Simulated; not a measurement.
A set of 12 reactions (isomerisation), with CCSD(T)/CBS values in kJ/mol:

```
                                            reaction      ΔE
                     `COB([SiH3])I` → `OB([SiH3])CI`     7.4
     `CO[SiH2]O[SiH](O)F` → `C[Si@H](O)O[Si@@H](O)F`  -110.2
                             `CC(F)OCF` → `CCOC(F)F`    -7.1
                         `BC/C(C)=C\F` → `C=CB(F)CC`  -262.0
                                   `C1=CN1` → `CC#N`  -336.8
                 `F[Si]1(F)C=C1` → `FC1=C(F)[SiH2]1`   464.2
                           `CC/C=C/CC` → `C=C(CC)CC`    -2.2
`[CH3][Al]([OH])[O][SiH3]` → `[OH][AlH][CH2]O[SiH3]`   285.7
                        `C1C[SiH2]N1` → `C=NC[SiH3]`    94.6
                        `OCOB[SiH3]` → `C[SiH](O)BO`  -229.2
                     `C=C([SiH3])S` → `CC([SiH3])=S`    -3.1
    `[SiH3]C[CH2][GeH3]` → `[CH3][GeH]([CH3])[SiH3]`   -63.2
```

Calculated with an electronic-structure code (gas phase, PBE0-D4/def2-TZVP geometries, no zero-point term in ΔE). CCSD(T)/CBS adds triple-zeta CCSD(T) − MP2 to the extrapolated MP2 energy (def2 sets, frozen cores). This one scheme is used for every species. Double bonds are as drawn, so ΔE can hold a change between cis and trans. DFT in def2-TZVPP. def2 core potentials past Kr. For Ge, I outer-core shells are correlated without core-valence functions, which leaves a few kJ/mol of doubt a bond. Scalar relativity is left out up to krypton. One conformer a species, not always the lowest.

**Question.** Give the mean, mean absolute and largest difference (level minus CCSD(T)/CBS, kJ/mol) for: PBE0-D4, ωB97X-V, ωB97M-V, B2PLYP, PBE, r2SCAN, PBE0, SCS-MP2/def2-TZVPP, CCSD/def2-TZVPP, CCSD(T)/def2-TZVPP, HF/def2-QZVPP, SCS-MP2/def2-QZVPP, HF/CBS(def2), MP2/CBS(def2). (Best estimate.)

**Answer.** The calculation gave: 
| level | mean | mean absolute | largest |
| --- | --- | --- | --- |
| PBE0-D4 | -0.7 | 9.7 | -39.6 |
| ωB97X-V | 0.9 | 7.1 | -26.3 |
| ωB97M-V | -0.3 | 4.2 | -17.7 |
| B2PLYP | -1.5 | 5.6 | -14.1 |
| PBE | -2.7 | 14.0 | -62.9 |
| r2SCAN | -0.7 | 5.9 | -25.9 |
| PBE0 | -0.5 | 9.5 | -40.5 |
| SCS-MP2/def2-TZVPP | -0.4 | 3.7 | -20.0 |
| CCSD/def2-TZVPP | -0.8 | 4.1 | -14.4 |
| CCSD(T)/def2-TZVPP | -1.4 | 3.8 | -9.6 |
| HF/def2-QZVPP | 0.8 | 15.9 | -44.2 |
| SCS-MP2/def2-QZVPP | 0.6 | 3.8 | -14.5 |
| HF/CBS(def2) | 0.9 | 15.9 | -44.0 |
| MP2/CBS(def2) | 1.0 | 6.4 | 17.0 |

The largest T1 diagnostic in the set is 0.016, for `CC([SiH3])=S` (customary mark 0.02).

CCSD(T)/CBS is a level of theory with its own doubt, and the functionals carry their triple-zeta basis error, so these figures describe this set and don't rank the functionals.

Wall-clock times of runs on species here (6 to 18 atoms): PBE0-D4/def2-TZVPP single point (24 runs), 0.55 to 12 s each on 2 to 4 threads, plus one NVIDIA H100 GPU for 6 of the runs; B97M-V/def2-TZVPP single point (15 runs), 1.3 to 24 s each on 2 to 4 threads, plus one NVIDIA H100 GPU for 2 of the runs; wB97M-V/def2-TZVPP single point (24 runs), 1.4 to 35 s each on 2 to 4 threads, plus one NVIDIA H100 GPU for 6 of the runs; CCSD(T)/def2-QZVPP single point, 35 s on 4 threads; PBE0-D4/def2-TZVP relaxation (24 runs), 2.1 s to 2.5 min each on 2 to 4 threads, plus one NVIDIA H100 GPU for 6 of the runs; PBE0-D4/def2-TZVP vibrational analysis (13 runs), 12 s to 6.1 min each on 2 to 4 threads. They ran on various AMD EPYC, Arm Neoverse and Intel Xeon processors (where recorded). Some hosts and some GPUs were shared, and the program was a development build.
